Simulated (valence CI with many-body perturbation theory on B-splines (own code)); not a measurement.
# Sensitivity of CI+MBPT for Kr23+

Computed by configuration interaction combined with many-body perturbation theory (CI+MBPT): three valence electrons over a frozen Dirac-Fock core [Ne], radial functions for each j: 6 s, 6 p, 5 d, 3 f, 1 g, with the one-electron correlation potential Σ1 (screened to all orders), the two-electron term Σ2, the three-electron term Σ3, Breit, model QED; selected single and double excitations, second order for the rest, scaled by the run's own slope (own B-spline code, finite nucleus).

No measured spectrum was set against this ion. As an estimate, levels of excited configurations hold to 0.05 to 0.15 % of their energy, terms of the ground configuration to about 0.5 %.

The reference run has the lowest level 3s2 3p 2P°_1/2 and an ionisation energy of 1051.08 eV. Its largest variational space holds 2878 state functions.

Names give the largest LS component (configuration and term), which can be under half, so a name can repeat, a term be missing and a line seem to break the LS rules; names also repeat where a configuration has a term twice.

Changed runs:
A. three-electron term on → off
B. core polarisation of operators on → off; highest l in the core sums 6 → 4
C. hole-hole ladder in Σ2 on → off
D. highest l in the core sums 6 → 1 (bad on purpose)

Excitation energies of the reference run in cm⁻¹, and shifts in cm⁻¹:

```csv
Level,Reference,A,B,C,D
3s2 3p 2P°_3/2,97361,-4.1,+2.3,-3.4,-169
3s 3p2 4P_1/2,411731,-132,-41,-39,-688
3s 3p2 4P_3/2,463894,-151,-39,-52,-958
3s 3p2 4P_5/2,500325,-139,-40,-38,-777
3s 3p2 2D_3/2,579903,-108,-61,+33,+330
3s 3p2 2D_5/2,611741,-125,-57,+13,-153
3s 3p2 2P_1/2,658355,+48,-46,+69,+2944
3s 3p2 2S_1/2,755387,+67,-44,+78,+2214
3s 3p2 2P_3/2,765595,+24,-55,+50,+3843
3s2 3d 2D_3/2,843480,+276,-170,-114,+4837
3s2 3d 2D_5/2,856495,+288,-178,-123,+4624
3p3 2D°_3/2,1049720,-249,-118,+55,+1635
Ionisation energy (eV),1051.08,+0.05,+0.012,-0.016,-0.36
```

Cost: 4 timed runs behind this took 5.5 to 9.1 s of wall time each, on one thread of Intel Xeon Platinum 8488C (Sapphire Rapids). The hosts were shared with other jobs, which can slow a run.
